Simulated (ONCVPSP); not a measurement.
Pseudopotential generation for astatine (At): ONCV, LDA (Perdew-Zunger), scalar-relativistic.

ONCVPSP 4.0.1 input, shortened (lines: element, Z, core and valence counts, functional; n l f; lmax; l rc ep ncon nbas qcut; lloc lpopt rc5 dvloc0; l nproj debl; icmod fcfact rcfact), LDA (Perdew-Zunger), scalar-relativistic:

```
  At 85.00   10    5        3      upf
    1    0    2.00
    2    0    2.00
    2    1    6.00
    3    0    2.00
    3    1    6.00
    3    2   10.00
    4    0    2.00
    4    1    6.00
    4    2   10.00
    4    3   14.00
    5    0    2.00
    5    1    6.00
    5    2   10.00
    6    0    2.00
    6    1    5.00
    2
    0    1.00    0.00    5    9   15.10
    1    1.55    0.00    3    7   10.80
    2    1.80    0.00    4    8    7.20
    4    5    0.95    4.00
    0    3    1.10
    1    2    0.60
    2    1    1.90
    3    1.50    1.75
```

**Question.** Does this generation succeed?

**Answer.** No. ONCVPSP 4.0.1 stopped with "ERROR pspot: first pseudo wave function has node, program will stop": the optimised pseudo-wave of the first projector has a node, so the radial equation cannot be inverted for a potential. It happened in the s channel.

The ONCVPSP run behind this lasted 0.17 s of wall time on one thread (processor not recorded).
